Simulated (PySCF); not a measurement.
Settings: PySCF, density fitting, no solvent, no relativity; the PBE0-D3(BJ)/def2-TZVP geometry of a molecule is the same in every run. Shieldings use GIAOs. KT3: no exact exchange; B97-2: 21 % exact exchange.

Mean 1H shielding (ppm):

```
      molecule  KT3/pcSseg-2  B97-2/pcSseg-2
O=C(O)C(F)(F)F         25.44           25.19
  F[Si](F)(F)S         30.98           30.83
     Cc1ccccn1         26.20           26.06
     Cc1ccncc1         26.16           26.02
     C#CCCCC#N         29.34               ?
CC(C)(C)C(=O)F         30.38           30.40
     Cc1cccnc1         26.11           25.97
```

**Question.** What should B97-2/pcSseg-2 give for `C#CCCCC#N`?

**Answer.** The functional change moves the other 6 molecules by -0.13 ppm on average (standard deviation 0.09), which puts `C#CCCCC#N` at 29.34 − 0.13 = 29.21 ppm. A straight line through the pairs, y = 1.022x − 0.73, gives 29.25 ppm. The run gave 29.46 ppm: the mean change misses by 0.25, the line by 0.21 ppm.

**Question.** Which of the two rules would one have trusted beforehand?

**Answer.** Leaving out each listed molecule in turn and predicting it from the rest, the mean change misses by 0.061 ppm on average and the line by 0.094; so the mean change, and for `C#CCCCC#N` it wasn't the closer one.

**Question.** How even is the effect, and which conclusions about the order would change?

**Answer.** Among the 6 molecules with both values given it runs from -0.25 ppm for `O=C(O)C(F)(F)F` to +0.02 ppm for `CC(C)(C)C(=O)F`; `C#CCCCC#N` moves by +0.12 ppm, outside this range. The change is not of one sign for all. No pair among the 6 changes order.

The figures describe these molecules alone; neither level is taken as the truth.

Wall times with 6 to 16 atoms in the input: B97-2/pcSseg-2 NMR shielding (7 runs), 18 to 72 s each; KT3/pcSseg-2 NMR shielding (7 runs), 20 s to 1.8 min each. They ran on one thread of various AMD EPYC, Arm Neoverse and Intel Xeon processors. This isn't a like-for-like benchmark. The hosts were shared with other jobs, which can slow a run.
